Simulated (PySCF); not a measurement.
C₄H₆OSi.
Bonds: O1–C2 (double), C2–C3, C3–C4 (double), C4–C5, C5–Si6, C2–Si6. Hydrogens: H7 on C3; H8 on C4; H9, H10 on C5; H11, H12 on Si6.

Computed by this run: PBE0-D3(BJ)/def2-SVP geometry optimisation, gas phase (PySCF 2.14.0); density fitting, grid level 1; the optimiser is geomeTRIC in internal coordinates, started from a GFN2-xTB structure with every atom displaced at random (about 0.01 Å).

The end geometry, which sets the zero of energy:
```
atom  x, y, z in Å
O1      2.2156    1.5210   -0.4615
C2      1.2080    0.8831   -0.2574
C3     -0.1387    1.4678   -0.0512
C4     -1.1459    0.6038    0.1794
C5     -0.8969   -0.8819    0.2195
Si6     0.9620   -1.0432   -0.1315
H7     -0.2693    2.5535   -0.0862
H8     -2.1666    0.9688    0.3447
H9     -1.5276   -1.3987   -0.5236
H10    -1.1926   -1.2935    1.1998
H11     1.2644   -1.7357   -1.4178
H12     1.7384   -1.6667    0.9784
```

Question: These geometries come from the run, each turned onto the end geometry. Order them by energy, lowest first.
A.
```
atom  x, y, z in Å
O1      2.1758    1.4978   -0.6845
C2      1.2016    0.8880   -0.3046
C3     -0.1251    1.4704    0.0225
C4     -1.1400    0.6031    0.2137
C5     -0.9026   -0.8826    0.1845
Si6     0.9651   -1.0358   -0.1061
H7     -0.2517    2.5571    0.0314
H8     -2.1564    0.9731    0.3948
H9     -1.5032   -1.3614   -0.6101
H10    -1.2437   -1.3415    1.1281
H11     1.3460   -1.7755   -1.3435
H12     1.6850   -1.6144    1.0661
```
B.
```
atom  x, y, z in Å
O1      2.2058    1.4846   -0.4786
C2      1.1726    0.8645   -0.2641
C3     -0.1709    1.4527   -0.0455
C4     -1.1164    0.6047    0.1823
C5     -0.8891   -0.8750    0.1937
Si6     0.9819   -1.0429   -0.1424
H7     -0.2594    2.5256   -0.0649
H8     -2.1474    0.9453    0.3583
H9     -1.5184   -1.3505   -0.5206
H10    -1.1985   -1.2830    1.1761
H11     1.2633   -1.7287   -1.3929
H12     1.7271   -1.6190    0.9909
```
C.
```
atom  x, y, z in Å
O1      2.1307    1.5165   -0.7189
C2      1.2084    0.8781   -0.2781
C3     -0.1112    1.4670    0.0405
C4     -1.1433    0.6016    0.2078
C5     -0.9022   -0.8809    0.1893
Si6     0.9692   -1.0404   -0.0955
H7     -0.2336    2.5533    0.0347
H8     -2.1559    0.9776    0.3759
H9     -1.5042   -1.3596   -0.6143
H10    -1.2559   -1.3350    1.1288
H11     1.3495   -1.7673   -1.3418
H12     1.6991   -1.6326    1.0642
```
D.
```
atom  x, y, z in Å
O1      2.1859    1.5181   -0.5856
C2      1.1975    0.8768   -0.3068
C3     -0.1340    1.4643   -0.0250
C4     -1.1415    0.6093    0.2196
C5     -0.9013   -0.8805    0.1832
Si6     0.9668   -1.0459   -0.1270
H7     -0.2572    2.5514   -0.0227
H8     -2.1536    0.9765    0.4349
H9     -1.5152   -1.3485   -0.6012
H10    -1.2246   -1.3421    1.1319
H11     1.3312   -1.8015   -1.3593
H12     1.6966   -1.5996    1.0504
```

Answer: D (0.004 eV), A (0.019 eV), C (0.045 eV), B (0.191 eV).

In the order of the answer:

| step | E above end (eV) | largest force (eV/Å) | rms force component (eV/Å) | rms distance from end (Å) | rms bond change (Å) | bond most changed (Å) |
| --- | --- | --- | --- | --- | --- | --- |
| 4 | 0.004 | 0.24 | 0.066 | 0.079 | 0.002 | C3=C4 -0.003 |
| 2 | 0.019 | 0.26 | 0.076 | 0.103 | 0.002 | C2–C3 +0.003 |
| 1 | 0.045 | 0.80 | 0.240 | 0.111 | 0.005 | C3=C4 +0.010 |
| 0 | 0.191 | 3.86 | 1.027 | 0.036 | 0.026 | C3=C4 -0.057 |

What follows is the cost of the whole optimisation. On an Arm Neoverse V1 with one thread, shared host with 64 logical CPUs at a one-minute load of 20, this took 62 s of wall time and 0.49 GiB of memory at its peak.
